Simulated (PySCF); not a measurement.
A geometry optimisation on `B[c-]12->[Rh+]345(<-[C-]#[O+])(<-[C-]#[O+])<-[cH]([cH]->3[cH]->41)[cH]->52` (Rh(C5H4BH2)(CO)2).

Computed with PBE0-D3(BJ)/def2-SVP geometry optimisation, gas phase, def2 core potentials past Kr (PySCF 2.14.0). Start geometry: GFN2-xTB. The input is one job of a driver script: a line of settings, then coordinates in Å.

Input:
```
{"job": {"xc": "PBE0", "basis": "def2-SVP", "d3": "d3bj", "grid": 1, "maxiter": 30, "shake": 0.03, "kind": "geom"}, "charge": 0, "multiplicity": 1}
Rh     0.079960     0.341830    -1.002730
C     -0.043630    -0.859740     0.878570
B     -0.125310    -2.370320     1.026990
C     -1.043130     0.067610     0.813980
C     -0.688950     1.381690     0.916030
C      0.716620     1.383140     0.950330
C      1.159520     0.001120     0.847290
H      0.981740    -2.945660     1.142390
H     -1.099920    -2.897210     1.192350
H     -2.183800    -0.246110     0.972570
H     -1.326030     2.261730     1.145500
H      1.402070     2.210050     1.159550
H      2.062030    -0.308060     0.953380
C      1.282200     0.472540    -2.293810
O      2.111790     0.455950    -3.140130
C     -1.271840     0.517310    -2.316390
O     -2.041870     0.533530    -3.185630
```

Output:
```
step   0  E = -555.36459832  max force = 0.146983
step   1  E = -555.41499617  max force = 0.017772
step   2  E = -555.41880432  max force = 0.007813
step   3  E = -555.42078533  max force = 0.010483
step   4  E = -555.42179522  max force = 0.006040
step   5  E = -555.42209275  max force = 0.004548
step   6  E = -555.42237808  max force = 0.002728
step   7  E = -555.42253705  max force = 0.002275
step   8  E = -555.42267536  max force = 0.001449
step   9  E = -555.42274272  max force = 0.001086
step  10  E = -555.42277016  max force = 0.001100
step  11  E = -555.42277518  max force = 0.000679
step  12  E = -555.42277328  max force = 0.000707
step  13  E = -555.42276908  max force = 0.000496
step  14  E = -555.42277006  max force = 0.000425
optimisation converged
```

Energies in Eh; «max force» is the largest Cartesian gradient component in Eh/bohr.

Problem. How much energy does the optimisation release, in eV?

Solution. E(step 0) − E(last step) = 0.058172 Eh, which is 1.583 eV.

Problem. Give the first gradient maximum in eV/Å.

Solution. With 1 Eh/bohr = 51.422 eV/Å, 7.558 eV/Å.

Summary of the converged run: final energy -555.42277 Eh after 14 steps; dipole 3.08 D.

Problem. Estimate the wall time. Hardware: an AMD EPYC 9R45 with one thread, no GPU, shared host. And the peak memory of the process?

Solution. About 4.3 min, with 0.99 GiB resident at the peak, the Python interpreter and its libraries included.
Labels such as C1 count atoms from 1, the log's own numbers from 0.
